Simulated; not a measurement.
The numbers below are computed, except where a source is named.
Ga4+, 27 electrons, occupied as [Ne] 3s2 3p5 3d10 (not the ground configuration).

Code: a radial shooting solver on a logarithmic mesh with Libxc functionals. Model: Dirac Kohn-Sham, PBE, spin-unpolarised, spherical densities, point nucleus; open shells fill j = l - 1/2 first.

Energy parts (hartree):
| part | energy |
|---|---|
| total | -1936.60807 |
| kinetic | 1975.24718 |
| electron-nucleus | -4615.09579 |
| Hartree | 776.99550 |
| exchange-correlation | -73.75496 |

Orbitals (lengths in bohr, moments of r in powers of bohr):
| orbital | occ. | eigenvalue (hartree) | <r> | <r^4> |
|---|---|---|---|---|
| 1s1/2 | 2 | -378.2378 | 0.04859 | 0.00002598 |
| 2s1/2 | 2 | -48.61314 | 0.2175 | 0.005423 |
| 2p1/2 | 2 | -43.30826 | 0.1882 | 0.003832 |
| 2p3/2 | 4 | -42.28981 | 0.1917 | 0.004075 |
| 3s1/2 | 2 | -7.60390 | 0.6465 | 0.3723 |
| 3p1/2 | 2 | -5.87668 | 0.6628 | 0.4576 |
| 3p3/2 | 3 | -5.74025 | 0.6728 | 0.4855 |
| 3d3/2 | 4 | -2.81943 | 0.7396 | 1.050 |
| 3d5/2 | 6 | -2.80068 | 0.7437 | 1.073 |

The highest occupied level is 3d5/2 at -76.210 eV. The density falls to 0.001 e/bohr^3 at r = 2.40 bohr. Summed over all electrons, <r^2> = 10.88 bohr^2, which gives a Langevin (diamagnetic) susceptibility term of -8.62 x 10^-6 cm^3/mol.

Cost: the calculation behind this took 0.08 s (wall time) on one thread (processor not recorded).
